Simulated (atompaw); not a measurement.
## Building the PAW (atompaw) potential for sulfur (LDA (PW92), scalar-relativistic).

S (Z = 16), PAW, made with atompaw 4.2.0.5 (LDA (PW92), scalar-relativistic). Core [Ne], reference 3s2 3p4. Waves: 3s (bound): rc 1.60 bohr; 3s channel at 0.55 Ry: rc 1.30 bohr; 3p (bound): rc 1.60 bohr; 3p channel at 1.45 Ry: rc 1.60 bohr; 3d channel at 0.2 Ry: rc 1.60 bohr; 3d channel at 2.55 Ry: rc 1.60 bohr. Local part: troulliermartins scheme with l = 3 at 0.5 Ry, radius 1.60 bohr. Core correction: smooth core density matched at 1.40 bohr. Augmentation charge: sinc compensation charge, radius 1.20 bohr; PAW radius 1.60 bohr; waves and projectors: custom rrkj vanderbiltortho.

All-electron outer shells of the reference configuration (LDA (PW92), scalar-relativistic, ld1.x):

```tsv
shell	level (eV)	outermost node (bohr)	outermost maximum (bohr)
2s	-210.79	0.13	0.39
2p	-156.51	–	0.33
3s	-17.28	0.60	1.40
3p	-7.11	0.58	1.59
```

(1) Estimate the cutoffs (Ry, on a coarse ladder) from which the occupation-weighted sum of valence levels, in a spherical-Bessel basis at the reference potential, stays within 10 and 1 mRy of its value at 400 Ry.

(2) What does a ghost test show?

(3) Is the overlap operator S = 1 + Σ q|β⟩⟨β| positive definite (Bessel basis up to 400 Ry)?

(4) Which valence shell sets the plane-wave cutoff?

Answers

(1) 18 Ry and 30 Ry.

(2) No extra level below or beside the all-electron valence levels (s, p, d, f tested).

(3) Yes: its lowest eigenvalue is 0.24 (s channel).

(4) 3p: its level needs 25 Ry to come within 1 mRy, against 10 Ry for 3s.

Timing: the atompaw run behind this needed 3.1 s of wall time on one thread (processor not recorded).
